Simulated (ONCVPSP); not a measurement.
# Plane-wave convergence, ONCV potential for Pm (Z = 61)

promethium (Pm), optimised norm-conserving Vanderbilt (ONCV), made with ONCVPSP 4.0.1 (PBEsol, scalar-relativistic). Core [Kr] 4d10, reference 4f5 5s2 5p6 6s1 (charge +1). Waves: 5s+6s: rc 2.45 bohr, ncon 3, nbas 7, qcut 5.5 1/bohr, 2 projectors; 5p: rc 1.60 bohr, ncon 5, nbas 9, qcut 5.7 1/bohr, 2 projectors, debl 2.5 Ha; d scattering state at 0.06 Ha: rc 2.00 bohr, ncon 4, nbas 9, qcut 5.3 1/bohr, 2 projectors, debl 0.8 Ha; 4f: rc 1.15 bohr, ncon 5, nbas 10, qcut 13.1 1/bohr, 3 projectors, debl 1.8 Ha. Local part: polynomial inside 0.75 bohr (lpopt 5, dvloc0 0 Ha). Core correction: Teter function, fcfact 4.75, rcfact 1.15.

In the d channel the program set the typed energies aside and used 0.050, 0.850 Ha.

Q: For each optimised wave give the share of its norm inside rc, the residual kinetic energy above qcut (Ha) and the cutoffs (Ha) for errors of 10, 1, 0.1 and 0.01 mHa per electron.

A:

| wave | norm inside rc | residual KE | 10 mHa | 1 mHa | 0.1 mHa | 0.01 mHa |
| --- | --- | --- | --- | --- | --- | --- |
| 5s | 0.967 | 2.4e-07 | 6.2 | 8.9 | 11.0 | 12.7 |
| 6s | 0.096 | 2.3e-07 | 3.1 | 8.3 | 10.8 | 12.7 |
| 5p | 0.486 | 1.2e-03 | 11.8 | 16.9 | 53.6 | 92.9 |
| p projector 2 | 0.071 | 1.3e-03 | 10.9 | 17.6 | 110.8 | 131.9 |
| d projector 1 | 0.105 | 3.8e-06 | 4.5 | 6.5 | 8.2 | 9.9 |
| d projector 2 | 0.213 | 2.2e-05 | 6.0 | 7.9 | 9.8 | 33.0 |
| 4f | 0.680 | 1.2e-03 | 74.6 | 88.2 | 291.4 | 335.8 |
| f projector 2 | 0.049 | 4.1e-04 | 68.0 | 81.1 | 115.7 | 248.2 |
| f projector 3 | 0.064 | 1.7e-03 | 75.4 | 88.4 | 137.7 | 392.0 |

The occupied waves need 88 Ha and 291 Ha for 1 and 0.1 mHa. Note: ghosts flagged at negative energy: s at -501.6 eV, p at -153.6 eV, f at -489.0 eV; GHOST(+) flagged for d at 44.9 eV. A true bound ghost makes a file unfit for plane-wave use. Tests left out (the all-electron energies of this program are off by 10 to 40 meV for near-neutral 4f atoms).

Run time: the ONCVPSP run behind this took 7.8 s on one thread (processor not recorded).
